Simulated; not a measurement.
H$_{3}$Cl$_{2}$GaN, charge -1, singlet, at a GFN2-xTB geometry of the parent state (such geometries of metal compounds can be far from the true shape) (a state made from the parent by changing its charge) (a gas-phase anion, which may not be bound at this level); HF/6-31G*.

The input:
Input:
```yaml
crystal:
  periodic: [false, false, false]
  atoms:
    - {symbol: Ga, position_ang: [0.40133393, 0.08252162, 0.44820590]}
    - {symbol: Cl, position_ang: [0.96639567, 0.92336376, -1.49031997]}
    - {symbol: Cl, position_ang: [-1.70338856, 0.24302240, 1.02115994]}
    - {symbol: N, position_ang: [0.03683895, -2.14923634, -0.53827782]}
    - {symbol: H, position_ang: [-0.62603601, -1.94214011, -1.28191761]}
    - {symbol: H, position_ang: [-0.39833007, -2.81816310, 0.09067194]}
    - {symbol: H, position_ang: [0.85402049, -2.58177721, -0.95947187]}
basis:
  gaussian:
    orbitals: 6-31G*
hamiltonian:
  xc: hf
total_charge: -1
```

**Question.** What does the program print? Leave out banner, timings and long lists.

**Answer.** 
```
Functional definition: HF
872 factors; integrals over basis functions are off by at most 4.5e-4 eV
mean field evaluation 1: about -78864.4466 eV, gradient 1.8e1 eV
mean field evaluation 2: about -78864.4524 eV, gradient 1.8e1 eV
mean field evaluation 4: about -78865.5186 eV, gradient 2.1e0 eV
mean field evaluation 8: about -78865.5375 eV, gradient 1.2e-3 eV
mean field -78865.53754282 eV, -2898.2550477172 hartree, gradient 2.5e-5 eV, S^2 0.000000; 0 other end points of the search recorded, 0 dependent functions left out
reference -78865.53754282 eV, -2898.2550477172 hartree; 38, 38 occupied and 56, 56 virtual orbitals, 872 factors
Total energy: -78865.53754282 eV, -2898.2550477172 hartree
```
